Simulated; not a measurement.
Basis sets compared for (HMg-mu-Me)2 (C2H8Mg2). The state is a singlet with charge 0. Geometry r2SCAN-D4/def2-SVP. The program on 2 threads of Intel Xeon Platinum 8259CL on a shared host; times are rough, and most runs start from earlier orbitals.

Cartesian coordinates in Å:
```
C 1.2624 -1.2060 0.3871
C -1.2527 1.2216 -0.3691
Mg 0.8322 0.5586 -0.9432
Mg -0.8397 -0.5709 0.9285
H 1.8920 1.1840 -2.1259
H -1.9387 -1.2597 2.0381
H 1.4556 -1.9319 -0.4293
H 1.1101 -1.8582 1.2714
H 2.2533 -0.7530 0.5987
H -2.1527 0.8056 -0.8667
H -0.9770 2.0744 -1.0228
H -1.6446 1.7356 0.5332
```

Another isomer (singlet) lies 0.30 eV lower at PBE0-D4/def2-TZVP; other spin states weren't run for this one.

Binding counts from free atoms (C triplet, Mg singlet, H doublet) in the same basis, without a counterpoise term.

```json
{"level": "HF/STO-3G", "functions": "36", "energy (Eh)": "-473.6478", "HOMO (eV)": "-7.15", "LUMO (eV)": "10.25", "binding per atom (eV)": "3.41", "wall time": "0.25 s"}
{"level": "PBE-D4/def2-SVP", "functions": "104", "energy (Eh)": "-480.5749", "HOMO (eV)": "-6.02", "LUMO (eV)": "-1.41", "binding per atom (eV)": "3.04", "wall time": "1.6 s"}
{"level": "PBE0-D4/def2-SVP", "functions": "104", "energy (Eh)": "-480.6357", "HOMO (eV)": "-7.22", "LUMO (eV)": "-0.77", "binding per atom (eV)": "3.02", "wall time": "1.9 s"}
```

(1) Estimate the rows for HF/def2-TZVP, PBE-D4/def2-TZVP (with forces), PBE0-D4/def2-TZVP.

Answers

(1) 
| level | functions | energy (Eh) | HOMO (eV) | LUMO (eV) | binding per atom (eV) | wall time |
| --- | --- | --- | --- | --- | --- | --- |
| HF/def2-TZVP | 174 | -479.6016 | -10.18 | 1.44 | 2.28 | 1.6 s |
| PBE-D4/def2-TZVP (with forces) | 174 | -480.8118 | -6.05 | -1.42 | 3.03 | 3.4 s |
| PBE0-D4/def2-TZVP | 174 | -480.8695 | -7.23 | -0.76 | 3.01 | 3.3 s |
